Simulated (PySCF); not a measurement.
Si(H)(Cl)2(OMe) (CH₄Cl₂OSi), SMILES CO[SiH](Cl)Cl. Heavy atoms are numbered as in [SiH:1]([Cl:2])([Cl:3])[O:4][CH3:5]. Hydrogens are named by the atom that carries them.

Coordinates come from a PBE0-D3(BJ)/def2-SVP optimisation. Other conformers were not sampled.

Computed with M06-2X/def2-TZVP (PySCF).

ESP charges are fitted to the potential on shells at 1.4 to 2.0 van der Waals radii. Atomic charges (e), one atom of each kind:

```
atom       ESP fit    IAO  Mulliken  meta-Löwdin
---------  -------  -----  --------  -----------
Si1 (SiH)     0.13   1.21      0.58         1.09
Cl2          -0.09  -0.33     -0.22        -0.31
O4           -0.16  -0.66         …        -0.63
C5 (CH3)     -0.24  -0.18     -0.24        -0.10
H on Si1      0.05  -0.15         …        -0.11
H on C5       0.13   0.16         …         0.13
```

Q: Some entries are withheld; supply them. (Estimate from the structure and the level; the computed values follow.)

A: 
- O4, Mulliken: -0.34
- H on Si1, Mulliken: 0.00
- H on C5, Mulliken: 0.15

Computed Mayer and Wiberg (Löwdin basis) orders of the bonds:
```csv
bond,Mayer,Wiberg
Si1–Cl2,1.17,1.82
Si1–Cl3,1.22,1.87
Si1–O4,1.23,1.62
O4–C5,0.90,1.51
```
